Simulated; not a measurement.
`OC(Cl)[SiH2]S` + `O[SiH3]` → `OC(Cl)O[SiH3]` + `[SiH3]S`  (substitution at a C–Si bond)

Program: an electronic-structure code. Geometries: PBE0-D4/def2-TZVP. ΔE: electronic, gas phase. CCSD(T)/CBS adds triple-zeta CCSD(T) − MP2 to the extrapolated MP2 energy (def2 sets, frozen cores). Functionals use def2-TZVPP. B3LYP here is the variant with VWN-RPA as its local correlation; programs differ in this. HSE06 is defined as in plane-wave codes. Each species was taken in one conformer, which may not be the lowest.

```json
{"level": "r2SCAN-D4", "ΔE (kJ/mol)": "40.5"}
{"level": "B97M-V", "ΔE (kJ/mol)": "37.1"}
{"level": "B3LYP-D4", "ΔE (kJ/mol)": "39.9"}
{"level": "PBE-QIDH", "ΔE (kJ/mol)": "39.6"}
{"level": "revPBE", "ΔE (kJ/mol)": "40.7"}
{"level": "HSE06", "ΔE (kJ/mol)": "38.9"}
{"level": "MP2/def2-SVP", "ΔE (kJ/mol)": "19.5"}
{"level": "MP2/def2-TZVPP", "ΔE (kJ/mol)": "44.7"}
```

(1) What does CCSD(T)/CBS give? (Best estimate.)

Largest T1 diagnostic among the species: 0.012.

Answers

(1) The calculation gave: +44.1 kJ/mol. The listed levels differ from it by -3.6, -7.0, -4.2, -4.5, -3.4, -5.2, -24.6, 0.6 kJ/mol.

At CCSD(T), def2-SVP lies −30.3 kJ/mol from the extrapolated value and def2-TZVPP −6.4 kJ/mol. In def2-TZVPP, CCSD(T) changes the Hartree–Fock value by +23.5 kJ/mol (the triples alone add +3.2 kJ/mol) and MP2 changes it by +30.5 kJ/mol.

CCSD(T)/CBS has its own doubt, a few kJ/mol and more with outer-core shells, so smaller differences from it don't rank the levels.

Wall times of runs on species here (6 to 10 atoms): CCSD(T)/def2-SVP single point (4 runs), 0.4 to 4.2 s each; r2SCAN-D4/def2-TZVPP single point (4 runs), 2 to 5 s each; PBE0-D4/def2-TZVP relaxation (4 runs), 6 to 63 s each; PBE0-D4/def2-TZVP vibrational analysis (4 runs), 22 s to 2.3 min each. They ran on 2 to 4 threads of Arm Neoverse V1 or Intel Xeon Platinum 8488C (where recorded). Some hosts were shared with other jobs. The program was a development build.
